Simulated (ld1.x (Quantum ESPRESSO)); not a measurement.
# bismuth: PAW pseudisation with LDA (PZ), scalar-relativistic reference atom.

| Quantity | Value |
| --- | --- |
| Element | Bi |
| Generator | ld1.x (Quantum ESPRESSO) 7.5 |
| Type | PAW |
| Functional | LDA (PZ) |
| Relativity | scalar-relativistic |
| Frozen core | [Xe] 4f14 5d10 |
| Valence charge | 5 |
| Reference configuration | 6s2 6p2.5 (charge +0.5) |
| Partial waves | 6s (bound): rcut 1.80, rcutus 1.90 bohr; 6s channel at -0.5 Ry: rcut 1.80, rcutus 1.90 bohr; 6p (bound): rcut 1.70, rcutus 2.15 bohr; 6p channel at 4.6 Ry: rcut 1.70, rcutus 2.15 bohr |
| Local potential | all-electron potential smoothed inside 1.60 bohr (lloc = -1) |
| Core correction | Bessel-smoothed model core inside 1.55 bohr |
| Augmentation charge | PSQ, inside the norm-conserving radii |

All-electron outer shells of the reference configuration (LDA (PZ), scalar-relativistic, ld1.x):

```
shell  level (eV)  outermost node (bohr)  outermost maximum (bohr)
   5d      -31.08                   0.51                      1.03
   6s      -18.46                   0.98                      1.86
   6p       -8.11                   1.14                      2.41
```

Q: Is a potential produced?

A: No. ld1.x (Quantum ESPRESSO) 7.5 stopped with "new_paw_hamiltonian: negative rho": the spherical valence density built from the smooth waves and the augmentation charge turned negative at some radius.

The run behind this lasted 0.18 s of wall time on one thread (processor not recorded).
